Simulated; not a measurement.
Basis-set extrapolation for `C=C(F)BC` (PBE0-D4/def2-TZVP geometry, frozen core). Multiplicity 1, RHF reference.

|  | def2-TZVPP | def2-QZVPP |
| --- | --- | --- |
| HF | -241.291309 | -241.302143 |
| MP2 correlation | -0.839481 | -0.901589 |
| CCSD(T) correlation | -0.914386 | not run |

Energies in hartree. Use E(X) = E(∞) + A·exp(−7.88·√X) for Hartree–Fock and E(X) = E(∞) + B·X^(−2.97) for correlation, with X = 3 and 4, and add CCSD(T) minus MP2 of the smaller set to the MP2 limit.

Q: What is the CCSD(T) energy at the basis-set limit?

A: HF limit: -241.302143 + (-0.010834) × 0.13774 = -241.30364. MP2 limit: -0.901589 + (-0.062108) × 0.74074 = -0.94759. Higher-order term: -0.914386 − (-0.839481) = -0.07490. Total: -242.32613 hartree, 316.2 kJ/mol below CCSD(T)/def2-TZVPP.

Wall times of runs on this molecule (11 atoms): PBE0-D4/def2-TZVPP single point, 1.1 s; PBE0-D4/def2-TZVP vibrational analysis, 59 s. They ran on 4 threads of Intel Xeon 6975P-C. The hosts were shared, so the times are rough. The program was a development build.
